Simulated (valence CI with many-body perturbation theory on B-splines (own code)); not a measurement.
# Pa60+: input, log and results

Calculated by configuration interaction combined with many-body perturbation theory (CI+MBPT): three valence electrons over a frozen Dirac-Fock core [Ar] 3d10, a basis of 6 s, 6 p, 5 d, 3 f, 1 g functions for each j, with the one-electron correlation potential Σ1 (screened to all orders), the two-electron term Σ2, the three-electron term Σ3, Breit, model QED; selected single and double excitations, second order for the rest, scaled by the run's own slope (own B-spline code, finite nucleus).

Command, and the settings that its task file holds:

```sh
python run_cv.py task.json out
```

```
atom Pa  Z=91  mass_number=231  rms_radius_fm=5.6995
core [Ar] 3d10
valence 4s2 4p1
avg = 1
basis = S
breit = 1
cap = 10000
capref = 1200
cscale = 1
de = 0.0
dress = 0
eps = 2e-08
extrap = 1
h = 0.27
hh = 1
l2 = 3
lcore = 6
maxit = 60
n2 = 5
natural = 1
nlev = 21
nno = [3, 3, 3, 2, 1]
nroot = 26
nsp = [3, 3, 2, 1, 0]
pt2 = 1
qed = 1
rpa = 1
s1 = 0.8
s2 = 1
s3 = 1
screen = 1
tol = 2e-05
whole = 1
```

It took 28 s on 1 thread of Intel(R) Xeon(R) Platinum 8375C CPU @ 2.90GHz (Ice Lake), with other jobs on the host.

Log. The first blocks belong to the next ion, which gives the ionisation energy. Fields: 2J, parity (1 odd), roots, reference size, generating configurations, candidates as configurations/state functions, variational space P, stored matrix elements, Davidson steps; e2 is the range of second-order energies in hartree. The first line gives the box (bohr), its intervals, the orbitals and the steps of their self-consistent field. Window is the range of levels sought, series limit the energy at which the first omitted orbital would enter, core excitation an estimate of the first excitation out of the core, left out the lowest levels not solved, and shifts from estimates the range by which levels moved from their first estimate, all in cm⁻¹.

```
rmax 1.9 intervals 55 orbitals 36 references ['4s2 4p', '4s 4p2', '4s2 4d', '4s2 4f', '4s 4p 4d'] scf 2 t 1.5
2J=0 par=0 roots 2 ref 15 generators 2 cand 92/92 P 106/106 nnz 0 it 0
2J=0 par=0 roots 2 ref 15 generators 4 cand 1/1 P 107/107 nnz 0 it 0
   second order: generators 6 cand 0/0 e2 -0.00000 -0.00000
reference levels 485, estimated 64, window 6475932 1/cm; series limit 16460391, core excitation 21860476
2J=1 par=1 roots 3 ref 30 generators 6 cand 350/528 P 846/1255 nnz 0 it 0
2J=1 par=1 roots 3 ref 30 generators 11 cand 524/792 P 940/1396 nnz 0 it 4
   second order: generators 12 cand 585/886 e2 -0.00000 -0.00000
2J=1 par=0 roots 4 ref 38 generators 8 cand 647/986 P 804/1168 nnz 0 it 0
2J=1 par=0 roots 4 ref 38 generators 11 cand 570/882 P 965/1410 nnz 0 it 4
   second order: generators 15 cand 564/880 e2 -0.00000 -0.00000
2J=3 par=1 roots 6 ref 49 generators 8 cand 327/731 P 1123/2302 nnz 0 it 4
2J=3 par=1 roots 6 ref 49 generators 17 cand 708/1583 P 1235/2538 nnz 1.1e+06 it 4
   second order: generators 19 cand 596/1347 e2 -0.00000 -0.00000
2J=3 par=0 roots 6 ref 58 generators 10 cand 556/1275 P 1159/2392 nnz 0 it 4
2J=3 par=0 roots 6 ref 58 generators 16 cand 657/1484 P 1251/2610 nnz 1.1e+06 it 4
   second order: generators 25 cand 760/1678 e2 -0.00000 -0.00000
2J=5 par=0 roots 4 ref 60 generators 7 cand 692/1929 P 1201/2629 nnz 1.1e+06 it 3
2J=5 par=0 roots 4 ref 60 generators 14 cand 655/1811 P 1235/2715 nnz 1.1e+06 it 4
   second order: generators 17 cand 621/1725 e2 -0.00000 -0.00000
2J=5 par=1 roots 5 ref 49 generators 7 cand 556/1459 P 1154/2597 nnz 1.1e+06 it 3
2J=5 par=1 roots 5 ref 49 generators 15 cand 702/1821 P 1249/2845 nnz 1.3e+06 it 4
   second order: generators 23 cand 817/2139 e2 -0.00000 -0.00000
2J=7 par=1 roots 3 ref 42 generators 5 cand 647/1695 P 900/1976 nnz 0 it 3
2J=7 par=1 roots 3 ref 42 generators 10 cand 785/2038 P 1036/2315 nnz 0 it 3
   second order: generators 18 cand 859/2271 e2 -0.00001 -0.00000
left out: unestimated 9410005, estimated 7559959, shifts from estimates -2 to 1
operators 2.2
```

The Davidson iterations converged.

The last digits are not significant, and no measured levels were compared; by estimate large intervals hold to a few tenths of a per cent, small ones and those within an open d or f shell to about a per cent.

```yaml
Valence_energy: -477.4004 hartree
Ionisation_energy: "4161.8 eV (NIST: 4161 ± 10 eV (theoretical))"
Reference_configurations_for_the_orbitals: 4s2 4p, 4s 4p2, 4s2 4d, 4s2 4f, 4s 4p 4d
Radial_orbitals: 36
Box_radius: 1.879 bohr
Largest_variational_space: 2845
Lowest_levels: (4s^2 4p1/2) J=1/2 0.00, (4s 4p1/2^2) J=1/2 144.45, (4s^2 4p3/2) J=3/2 297.71, (4s 4p1/2 4p3/2) J=3/2 [a] 423.00, (4s 4p1/2 4p3/2) J=5/2 434.82, (4s 4p1/2 4p3/2) J=3/2 [b] 450.54, (4s 4p1/2 4p3/2) J=1/2 452.99, (4s^2 4d3/2) J=3/2 522.25, (4s^2 4d5/2) J=5/2 581.16, (4p1/2^2 4p3/2) J=3/2 594.09, (4s 4p1/2 4d3/2) J=3/2 [a] 636.36, (4s 4p1/2 4d3/2) J=5/2 647.44, (4s 4p1/2 4d3/2) J=1/2 664.90, (4s 4p1/2 4d3/2) J=3/2 [b] 667.93 eV
```

Levels are named by their leading jj configuration (3d3/2^4 stands for four electrons in 3d with j = 3/2), which in mixed levels can hold well under half, so a name can repeat and another be missing. Letters in brackets count levels of one name in rising energy.
